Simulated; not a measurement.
Consider the hydrogenolysis of a C–Br bond: `CC(Br)(Br)Br` + H₂ → `CC(Br)Br` + HBr.

Computed with an electronic-structure code on PBE0-D4/def2-TZVP structures; ΔE is electronic, products minus reactants. CCSD(T)/CBS is the MP2 limit (def2-TZVPP, def2-QZVPP) plus CCSD(T) − MP2 in def2-TZVPP, frozen cores. This one scheme is used for every species. DFT in def2-TZVPP. For Br outer-core shells are correlated without core-valence functions, which leaves a few kJ/mol of doubt a bond. Scalar relativity is left out up to krypton.

```json
{"species": "`CC(Br)(Br)Br`", "r2SCANh energy (Eh)": "-7800.40987"}
{"species": "H₂", "r2SCANh energy (Eh)": "-1.17097"}
{"species": "`CC(Br)Br`", "r2SCANh energy (Eh)": "-5226.87950"}
{"species": "HBr", "r2SCANh energy (Eh)": "-2574.74081"}
```

Task: Work out ΔE.

Result: ΔE = (-5226.87950) + (-2574.74081) − (-7800.40987) − (-1.17097) = -0.03947 Eh = -103.6 kJ/mol. CCSD(T)/CBS gives -95.1 kJ/mol.

Largest T1 diagnostic among the species: 0.008.

From PBE to PBE0 (25 % exact exchange), in def2-TZVPP and without D4, ΔE moves by −10.0 kJ/mol. The D4 term adds +15.7 kJ/mol with B3LYP and +8.0 kJ/mol with PBE0; it sums over pairs of atoms, weighted by their polarisabilities, and B3LYP, whose exchange is more repulsive, gets the larger term.

B3LYP here is the variant with VWN-RPA as its local correlation; programs differ in this.

Wall-clock times of runs on species here (2 to 8 atoms): PBE0-D4/def2-TZVPP single point (4 runs), 0.05 to 13 s each on 2 to 4 threads; PBE0-D4/def2-TZVP vibrational analysis (4 runs), 0.15 s to 1.9 min each on 2 to 4 threads, plus one NVIDIA H100 GPU for one of the runs. They ran on AMD EPYC 7R13 or Arm Neoverse V2 (where recorded). Some hosts and some GPUs were shared, and the program was a development build.
